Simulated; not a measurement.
Ideal-gas functions of CH₄BClO (`COBCl`) at 400 K and 1 bar, from a frequency run at PBE0-D4/def2-TZVP.

Molar mass 78.31 g/mol, point group Cs (symmetry number 1), electronic degeneracy 1, moments of inertia 11.383, 202.288, 210.491 u Å². Harmonic wavenumbers (cm⁻¹, unscaled): 129, 168, 251, 392, 838, 863, 1017, 1120, 1187, 1197, 1391, 1488, 1493, 1507, 2630, 3048, 3132, 3139.

Use S(trans) = R[1.5 ln M + 2.5 ln T − 1.1517]; rotational temperatures θ = 24.2544 K / I; S(rot) = R[ln(√π/σ · √(T³/θAθBθC)) + 1.5]; for each mode x = 1.438777 ν̃/T, S = R[x/(eˣ − 1) − ln(1 − e⁻ˣ)] and H = RT x/(eˣ − 1); 1 cm⁻¹ = 0.0119627 kJ/mol; R = 8.31446 J/(mol·K).

Q: By hand: the entropy, in J/(mol·K).

A: Translation 169.3. Rotation: θ = 2.1308, 0.1199, 0.1152 K, giving 106.6. Vibration, mode by mode: 14.77, 12.63, 9.44, 6.11, 1.71, 1.59, 1.02, 0.76, 0.62, 0.60, 0.34, 0.25, 0.25, 0.24, 0.01, 0.00, 0.00, 0.00, in all 50.3. Electronic 0.0. Sum 326.2 J/(mol·K).

Q: By hand: H − E and G − E in kJ/mol, counted from the electronic energy.

A: Zero-point energy ½ × 24990 × 0.0119627 = 149.5; thermal vibration 10.9; translation, rotation and pV give 4 RT = 13.3. H − E = 173.7 kJ/mol, and G − E = 173.7 − 400 × 326.2/1000 = 43.2 kJ/mol.

Vibration gives 15 % of the entropy, 14.8 J/(mol·K) of it from the mode under 150 cm⁻¹: soft modes count most, and the harmonic formula is weakest for them. The sum counts one conformer and one mirror image; others add a mixing term.

Wall-clock times of runs on this molecule (8 atoms): PBE0-D4/def2-TZVP relaxation, 19 s; PBE0-D4/def2-TZVP vibrational analysis, 84 s. They ran on 2 threads (processor not recorded). The program was a development build.
